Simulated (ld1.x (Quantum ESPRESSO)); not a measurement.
Pseudopotential generation for Br (Z = 35): ultrasoft, PBE, scalar-relativistic.

bromine, ultrasoft, made with ld1.x (Quantum ESPRESSO) 7.5 (PBE, scalar-relativistic). Core [Ne], reference 3s2 3p6 3d10 4s2 4p5. Waves: 3s (bound): rcut 0.75, rcutus 0.85 bohr; 4s (bound): rcut 0.75, rcutus 0.85 bohr; 3p (bound): rcut 1.05, rcutus 1.10 bohr; 4p (bound): rcut 1.05, rcutus 1.10 bohr; 3d (bound): rcut 0.95, rcutus 1.25 bohr; 3d channel at -1.25 Ry: rcut 0.95, rcutus 1.25 bohr. Local part: all-electron potential smoothed inside 0.65 bohr (lloc = -2). Core correction: none. Augmentation charge: built from norm-conserving waves at rcut, not smoothed further.

Task: Is the overlap operator S = 1 + Σ q|β⟩⟨β| positive definite (Bessel basis up to 400 Ry)?

Result: No: its lowest eigenvalue is -0.597, in the p channel, so the generalised eigenproblem breaks down once the basis is large enough.

Its largest configuration-test error is +1246 meV (3s2 3p6 3d10 4s1 4p6), which is poor. Test run stopped at test 5 of 7 (negative rho), 2 before it not solved. Not counted: 3s2 3p6 3d10 4s2 4p3 (solver errors, printed error -8182 eV); 3s2 3p6 3d10 4s2 4p2 (solver errors, printed error -7895 eV).

A Bessel basis up to 400 Ry misses an occupied level by 4.64 Ry, so cutoffs and ghosts were not judged. Its overlap operator is not positive definite in a basis up to 400 Ry (lowest eigenvalue p -0.60), so the file is unfit for use: the generalised eigenproblem breaks down once the basis is large enough, and its test numbers describe a broken file. The potential misses its own reference levels by up to 15.0 eV, so it is not fit for use.

The run behind this took 3.6 s of wall time on one thread (processor not recorded).
